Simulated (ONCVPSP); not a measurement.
Hardness and transferability of assorted potentials

Generated with ld1.x 7.5 (TM, RRKJ, ultrasoft, PAW), atompaw 4.2 or ONCVPSP 4.0.1. The cutoff is in Ry: for ld1.x and atompaw files where the sum of valence levels is converged to 10 mRy in a Bessel basis, for ONCV files where the hardest occupied wave has 1 mHa per electron of residual kinetic energy. The error is the largest all-electron minus pseudo excitation energy over each file’s own test configurations (ionisations up to +4, promotions, holes and added fractions of an electron), all of which were solved. The labels leave out finer settings (local radius, basis sizes, second energies), which also bear on the numbers. Spin-polarised tests are not counted. The rows are a selection from randomly drawn settings: files with unsolved tests, undetermined cutoffs or missed reference levels are left out.

A true bound ghost makes a file unfit for plane-wave use even where its test errors are small: the radial tests pick states by their node count and pass the ghost by.

```csv
element,potential,cutoff (Ry),largest error (meV),bound ghosts
He,"ONCV, PBE, scalar-relativistic, rc 0.75/0.70 (sp), local smoothed, core correction no, reference 1s1.75, qcut 14.5/10.7, projectors 2/1",132,+7.9,none
Ti,"ONCV, PBEsol, scalar-relativistic, rc 1.65/1.75/1.20 (spd), local smoothed, core correction yes, reference 3s2 3p6 3d2 4s0.5, qcut 6.9/9/8.7, projectors 2/2/2",189,+3.3,none
Br,"ONCV, PBE, scalar-relativistic, rc 0.80/0.90/0.75 (spd), local smoothed, core correction no, reference 3s2 3p6 3d10 4s2 4p4, qcut 14.9/13.5/20.2, projectors 2/3/2",368,-62,none
Ru,"ONCV, revPBE, non-relativistic, rc 1.55/1.25/1.90 (spd), local smoothed, core correction no, reference 4s2 4p6 4d7 5s0.5, qcut 8.7/6/8.9, projectors 2/2/3",155,+0.4,none
In,"ONCV, LDA (Perdew-Zunger), fully relativistic, rc 1.60/1.85/1.65 (spd), local smoothed, core correction yes, reference 4s2 4p6 4d10 5s1.5 5p1.5, qcut 6.7/6.7/7.4, projectors 2/2/2",54,-0.5,none
Po,"ONCV, LDA (Perdew-Wang 92), scalar-relativistic, rc 1.20/1.30/1.25 (spd), local smoothed, core correction no, reference 5s2 5p6 5d10 6s2 6p2, qcut 9.1/12.5/8.7, projectors 2/2/2",100,-12,none
Cm,"ONCV, PBE, scalar-relativistic, rc 2.25/2.20/3.50/1.75 (spdf), local smoothed, core correction no, reference 5f6.5 6s2 6p6 6d1.5 7s2, qcut 6.6/5/4.9/10.3, projectors 2/2/2/2",86,-19,s
Es,"ONCV, PBE, fully relativistic, rc 2.00/2.75/2.45/0.95 (spdf), local smoothed, core correction yes, reference 5f11 6s2 6p6 7s1.5 7p0.5, qcut 5.6/4.1/3.6/11.8, projectors 2/2/2/2",327,-4.3,"s, p3/2, d5/2, p1/2, d3/2"
```

Q: Fill in the row for Xe: ONCV, LDA (Perdew-Zunger), scalar-relativistic, rc 1.25/1.40/1.30 (spd), local smoothed, core correction yes, reference 4s2 4p6 4d10 5s2 5p5.75, qcut 8.3/9.5/11.7, projectors 2/2/1.

A: cutoff 107 Ry, largest error -8.9 meV, bound ghosts: none.

Run times: 9 timed runs behind this took 1.6 to 11 s of wall time each (median 4 s), on one thread (processor not recorded).
